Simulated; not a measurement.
Reactions of C₂H₄Si (`C#C[SiH3]`).

Calculated with an electronic-structure code (gas phase, PBE0-D4/def2-TZVP geometries, no zero-point term in ΔE). CCSD(T)/CBS adds triple-zeta CCSD(T) − MP2 to the extrapolated MP2 energy (def2 sets, frozen cores). This one scheme is used for every species. Functionals use def2-TZVPP. Open shells (•) are unrestricted, without spin–orbit coupling. For Mg, Sc outer-core shells are correlated without core-valence functions, which leaves a few kJ/mol of doubt a bond. Scalar relativity is left out up to krypton. Each species was taken in one conformer, which may not be the lowest.

```json
{"reaction": "`C#C[SiH3]` + `CBN` → `CB(N)[SiH3]` + `C#C`", "CCSD(T)/CBS(def2) (kJ/mol)": "53"}
{"reaction": "`C#C[SiH3]` + `[NH2][Sc]([OH])[OH]` → `[NH2][Sc]([OH])[O][SiH3]` + `C#C`", "CCSD(T)/CBS(def2) (kJ/mol)": "-78"}
{"reaction": "`C#C[SiH3]` + `CCC(C)N` → `C#C[SiH2]CC` + `CCN`", "CCSD(T)/CBS(def2) (kJ/mol)": "?"}
{"reaction": "`C#C[SiH3]` + `CCOCN` → `C#C[SiH2]CN` + `CCO`", "CCSD(T)/CBS(def2) (kJ/mol)": "-32"}
{"reaction": "`C#C[SiH3]` + `OB(Cl)Cl` → `[SiH3]OB(Cl)Cl` + `C#C`", "CCSD(T)/CBS(def2) (kJ/mol)": "-53"}
{"reaction": "`C#C[SiH3]` + `OC(O)=S` → `OC(=S)O[SiH3]` + `C#C`", "CCSD(T)/CBS(def2) (kJ/mol)": "?"}
{"reaction": "`C#C[SiH3]` + `[OH][Mg][F]` → `[F][Mg][O][SiH3]` + `C#C`", "CCSD(T)/CBS(def2) (kJ/mol)": "-86"}
{"reaction": "`C#C[SiH3]` + `[SiH3]`• → `C#C[SiH2]`• + SiH₄", "CCSD(T)/CBS(def2) (kJ/mol)": "?"}
{"reaction": "`C#C[SiH3]` + `CC(C)S` → `CC(C)S[SiH3]` + `C#C`", "CCSD(T)/CBS(def2) (kJ/mol)": "-20"}
{"reaction": "`C#C[SiH3]` + `O[SiH2]F` → `C#CO[SiH2]F` + SiH₄", "CCSD(T)/CBS(def2) (kJ/mol)": "144"}
```

(1) Fill in the missing values. (Best estimate.)

Largest T1 diagnostic: 0.030, for `C#C[SiH2]`•, so its coupled-cluster energy is less sure.

## Answers

(1) Computed: `C#C[SiH3]` + `CCC(C)N` → `C#C[SiH2]CC` + `CCN`: -24.0 kJ/mol; `C#C[SiH3]` + `OC(O)=S` → `OC(=S)O[SiH3]` + `C#C`: -59.8 kJ/mol; `C#C[SiH3]` + `[SiH3]`• → `C#C[SiH2]`• + SiH₄: -2.1 kJ/mol.

Wall times of runs on species here (4 to 16 atoms): PBE0-D4/def2-TZVPP single point (25 runs), 0.4 to 11 s each on 2 to 4 threads, plus one NVIDIA H100 GPU for 2 of the runs; PBE0-D4/def2-TZVP vibrational analysis (20 runs), 6 s to 4.3 min each on 2 to 4 threads, plus one NVIDIA H100 GPU for one of the runs. They ran on various AMD EPYC, Arm Neoverse and Intel Xeon processors (where recorded). Some hosts and some GPUs were shared with other jobs. The program was a development build.
